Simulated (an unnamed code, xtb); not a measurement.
# Isomers of C4H10SSi in order of energy

4 gas-phase structures of C4H10SSi, from a drawn sample of its isomers (lower ones may exist). Each was relaxed with GFN2-xTB; where two conformers were screened, the lower at r2SCAN-D4/def2-SVP is listed:

A. `[SiH3][C@H]1C[C@@H](S)C1`, a singlet
B. `[SiH3][C@H]1C[C@H](S)C1`, a singlet
C. `[SiH3][C@@H]1CC[C@H]1S`, a singlet
D. `[SiH3]C1(S)CCC1`, a singlet

Task: Which do you expect lowest at r2SCAN-D4/def2-SVP, and how would the others follow?

Result: Calculated order at r2SCAN-D4/def2-SVP: A (0.0), C (0.1), B (0.5), D (0.8) kcal/mol. Less than 1 kcal/mol parts A and C; C and B; B and D, so the order within those pairs means little.

Energies above the lowest of each column, in kcal/mol; the last columns are at PBE0-D3(BJ)/def2-SVP geometries:

```csv
structure,GFN2-xTB,HF/STO-3G,r2SCAN-D4/def2-SVP,PBE0-D3(BJ)/def2-SVP,CCSD(T)/def2-SVP + ΔMP2/def2-TZVPP
A,0.4,0.1,0.0,0.2,0.1
C,0.0,0.0,0.1,0.0,0.0
B,0.6,0.6,0.5,0.6,0.5
D,0.9,2.8,0.8,0.9,0.5
```

Every level run on C puts it lowest or level with the lowest. CCSD(T)/def2-SVP + ΔMP2/def2-TZVPP orders those it was run on as C (0.0), A (0.1), B (0.5), D (0.5) kcal/mol. Less than 1 kcal/mol parts C and A; A and B; B and D, so the order within those pairs means little. Some further structures that were screened fall inside this span and aren't listed. Flexible structures stand in one conformer each, not always the lowest. ΔMP2 is the change of the MP2 energy from the smaller to the larger basis.

Over these structures GFN2-xTB departs from r2SCAN-D4/def2-SVP by 0.2 kcal/mol on average once a common shift is removed. The r2SCAN-D4/def2-SVP energy: about 3.3 s on a shared host (unnamed code).

Hardware used for the timed runs behind this: 2 threads of Intel Xeon at 2.7 GHz. The machines were shared with other jobs. The unnamed code was a development build.
